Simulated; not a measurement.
Q: All-electron atom: Bh+ in [Rn] 5f14 6d4 7s2. Calculated with a radial shooting solver on a logarithmic mesh with Libxc functionals: scalar-relativistic Kohn-Sham, PBE, spin-polarised, spherical densities, finite nucleus; open shells are filled with parallel spins first (spin-orbit coupling, left out, can overturn this in heavy ions); Fermi nuclear charge, rms radius 5.97 fm (estimated from 0.836 A^(1/3) + 0.57 fm). Some entries of the table are withheld. Estimate them.

orbital  occ.  eigenvalue (eV)  <r> (bohr)
1s down     1        -169873.4     0.01069
1s up       1        -169873.4     0.01069
2s up       1        -33826.21     0.04483
2s down     1        -33826.11     0.04483
2p up       3        -26220.19     0.04412
2p down     3        -26220.10     0.04412
3s up       1        -8949.285      0.1165
3s down     1        -8949.256      0.1165
3p up       3        -6904.577      0.1247
3p down     3        -6904.547      0.1247
3d up       5        -5537.761      0.1146
3d down     5        -5537.698      0.1146
4s up       1        -2489.823      0.2489
4s down     1        -2489.747      0.2489
4p up       3        -1826.682      0.2757
4p down     3        -1826.614      0.2757
4d up       5        -1305.871      0.2847
4d down     5        -1305.789      0.2847
4f up       7        -803.8401      0.2720
4f down     7        -803.7629      0.2720
5s up       1        -617.2926      0.4966
5s down     1        -617.1032      0.4966
5p up       3        -399.9889      0.5696
5p down     3        -399.8293      0.5697
5d up       5        -215.0912      0.6491
5d down     5        -214.9375      0.6489
6s up       1        -107.3000       1.054
6s down     1        -106.3869       1.049
6p up       3         -53.8331       1.331
6p down     3         -52.0327       1.320
5f up       7         -45.8137         (1)
5f down     7         -45.3744         (2)
7s up       1              (3)         (4)
6d up       4         -13.9172       2.031
7s down     1              (5)         (6)
6d down     0         -11.5427       2.081

A: 
(1) 5f up <r> (bohr): 0.8323
(2) 5f down <r> (bohr): 0.8264
(3) 7s up eigenvalue (eV): -15.6990
(4) 7s up <r> (bohr): 2.655
(5) 7s down eigenvalue (eV): -13.7388
(6) 7s down <r> (bohr): 2.752

Run time: the calculation behind this took 0.39 s of wall time on one thread (processor not recorded).
